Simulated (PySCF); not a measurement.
Magnetic shielding above rings: a mixed set.

Definitions: NICS(0) = −σiso at the ring centroid; NICS(1) = −σiso and NICS(1)zz = −σzz at ±1 Å along the ring normal z. Level: GIAO PBE0/pcSseg-1 (PySCF, non-relativistic, gas phase) on the GFN2-xTB geometries, one conformer each. Atom numbers follow the mapped SMILES.

Question: Order these rings by mean NICS(1)zz, lowest (most negative) first (ppm).
A. ring C6–N7–C8–N9–S10 in `[CH3:1][C@@H:2]([CH2:3][Cl:4])[CH2:5][c:6]1[n:7][cH:8][n:9][s:10]1`
B. ring C3–C4–N5–C6–N9–N10 in `[CH3:1][S:2][c:3]1[cH:4][n:5][c:6]([S:7][CH3:8])[n:9][n:10]1`
C. ring C4–C5–C6–C7–N8 in `[F:1][CH:2]([F:3])[c:4]1[cH:5][cH:6][cH:7][n-:8]1` (charge -1)
D. ring C5–C6–C7–C8–O9 in `[CH3:1][SiH2:2][Si@H:3]([F:4])[c:5]1[cH:6][cH:7][cH:8][o:9]1`
E. ring C2–C3–C4–C5–C10 in `[CH3:1][C@@H:2]1[CH2:3][CH2:4][C@@:5]([CH3:6])([C:7](=[O:8])[F:9])[CH2:10]1`
F. ring C3–C4–C5–C6–C8–C9 in `[CH3:1][CH2:2][C@@H:3]1[CH2:4][CH2:5][C:6](=[O:7])[CH2:8][C@H:9]1[F:10]`
G. ring C2–C3–N4–C5–P6–C7 in `[CH3:1][c:2]1[cH:3][n:4][cH:5][p:6][c:7]1[N:8]([CH3:9])[CH3:10]`

Answer: C (-33.2), A (-30.8), D (-28.0), G (-23.4), B (-19.3), E (-1.8), F (1.8).

| SMILES | ring | NICS(0) | NICS(1) | NICS(1)zz | HOMA | rms pucker (Å) | ring atoms with four or more neighbours |
| --- | --- | --- | --- | --- | --- | --- | --- |
| FC(F)c1ccc[n-]1 | 5-membered ring with N; formal bonds all aromatic | -13.3 | -12.5 | -33.2 | 0.98 | 0.00 | 0 |
| C[C@@H](CCl)Cc1ncns1 | 5-membered ring with 2 N and S; formal bonds all aromatic | -13.2 | -12.3 | -30.8 | – | 0.00 | 0 |
| C[SiH2][Si@H](F)c1ccco1 | 5-membered ring with O; formal bonds all aromatic | -12.1 | -10.9 | -28.0 | 0.46 | 0.00 | 0 |
| Cc1cncpc1N(C)C | 6-membered ring with N and P; formal bonds all aromatic | -6.9 | -10.1 | -23.4 | 0.84 | 0.03 | 0 |
| CSc1cnc(SC)nn1 | 6-membered ring with 3 N; formal bonds all aromatic | -1.6 | -8.7 | -19.3 | 0.96 | 0.00 | 0 |
| C[C@@H]1CC[C@@](C)(C(=O)F)C1 | 5-membered carbocycle; formal bonds all single | -5.2 | -3.8 | -1.8 | – | 0.18 | 5 |
| CC[C@@H]1CCC(=O)C[C@H]1F | 6-membered carbocycle; formal bonds all single | -1.9 | -2.4 | 1.8 | – | 0.23 | 5 |

NICS(0) gives another order. The isotropic NICS(1) gives the same order. Over the 4 rings with a HOMA value its correlation coefficient with NICS(1)zz is 0.13. HOMA uses Krygowski's 1993 parameters; it is left out where a ring has a four-coordinate atom, a triple bond, no multiple bond or a kind of bond without parameters. NICS(1) and NICS(1)zz are means over the two faces.

Cost: 7 timed runs behind this (PBE0/pcSseg-1 NMR shielding; inputs of 12 to 23 atoms) needed 62 s to 5.8 min of wall time each (median 2.1 min), on one thread of Arm Neoverse N1 or Intel Xeon at 2.5 GHz (where recorded). Some hosts were shared with other jobs.
